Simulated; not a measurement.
Values are calculated unless marked as measured or tabulated.
Species: the europium ion Eu+. Configuration: [Xe] 4f7 6s1. Level of theory: scalar-relativistic Kohn-Sham, PBE, spin-polarised, spherical densities, point nucleus; open shells are filled with parallel spins first (spin-orbit coupling, left out, can overturn this in heavy ions) (a radial shooting solver on a logarithmic mesh with Libxc functionals).

Unscreened Slater integrals over Kohn-Sham orbitals (eV). They are taken over the spin-up orbitals.

\begin{tabular}{lr}
integral & value \\ \hline
F0(6s,6s) & 6.4388 \\
F0(6s,4f) & 8.3388 \\
G3(6s,4f) & 0.34547 \\
F0(6s,5p) & 7.9845 \\
G1(6s,5p) & 0.62884 \\
F0(6s,5s) & 8.1141 \\
G0(6s,5s) & 0.33309 \\
F0(4f,4f) & 27.172 \\
F2(4f,4f) & 12.505 \\
F4(4f,4f) & 7.7696 \\
F6(4f,4f) & 5.5687 \\
F0(4f,5p) & 17.954 \\
F2(4f,5p) & 6.3955 \\
G2(4f,5p) & 3.6442 \\
G4(4f,5p) & 2.7388 \\
F0(4f,5s) & 20.259 \\
G3(4f,5s) & 4.1470 \\
F0(5p,5p) & 15.179 \\
F2(5p,5p) & 8.1442 \\
F0(5p,5s) & 16.316 \\
G1(5p,5s) & 10.850 \\
F0(5s,5s) & 17.821 \\
\end{tabular}

Derived for the open shells (J is the average intra-shell exchange parameter used in DFT+U). 4f: F4/F2 = 0.621, F6/F2 = 0.445, J = (286 F2 + 195 F4 + 250 F6)/6435 = 1.008 eV.

Timing: the calculation behind this needed 0.3 s of wall time on one thread (processor not recorded).
